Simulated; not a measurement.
Reaction (formal exchange of groups at a Ga–Si bond): `[OH][GaH][Si](F)(F)F` + `C=S` → `[OH][GaH][CH]=S` + `F[SiH](F)F`

Gas-phase electronic energies from the program, PBE0-D4/def2-TZVP geometries. CCSD(T)/CBS adds triple-zeta CCSD(T) − MP2 to the extrapolated MP2 energy (def2 sets, frozen cores). This one scheme is used for every species. Functionals use def2-TZVPP. For Ga outer-core shells are correlated without core-valence functions, which leaves a few kJ/mol of doubt a bond. Scalar relativity is left out up to krypton. Each species was taken in one conformer, which may not be the lowest.

```json
{"level": "ωB97X-V", "ΔE (eV)": "0.09"}
{"level": "r2SCANh", "ΔE (eV)": "0.08"}
{"level": "HF/def2-SVP", "ΔE (eV)": "-0.01"}
{"level": "MP2/def2-SVP", "ΔE (eV)": "-0.07"}
```

Q: What does CCSD(T)/CBS give? (Best estimate.)

A: the program gave: 0.00 eV. The listed levels differ from it by 0.09, 0.08, -0.01, -0.07 eV.

Largest T1 diagnostic among the species: 0.016.

From PBE to PBE0 (25 % exact exchange), in def2-TZVPP and without D4, ΔE moves by −0.05 eV. Leaving LDA and LC-ωPBE aside and taking each functional with its dispersion term where it has one, the values, not all of them listed here, spread over 0.17 eV, from PBE-QIDH to PBE-D4. LDA lies −0.04 eV from PBE without D4.

CCSD(T)/CBS has its own doubt, a few kJ/mol and more with outer-core shells, so smaller differences from it don't rank the levels.

Wall times of runs on species here (4 to 8 atoms): PBE-D4/def2-TZVPP single point (4 runs), 0.7 to 6.5 s each; PBE0-D4/def2-TZVP vibrational analysis (4 runs), 12 s to 5.5 min each. They ran on 2 to 4 threads of Arm Neoverse V1 or Intel Xeon Platinum 8488C (where recorded). Some hosts were shared, so the times are rough. The program was a development build.
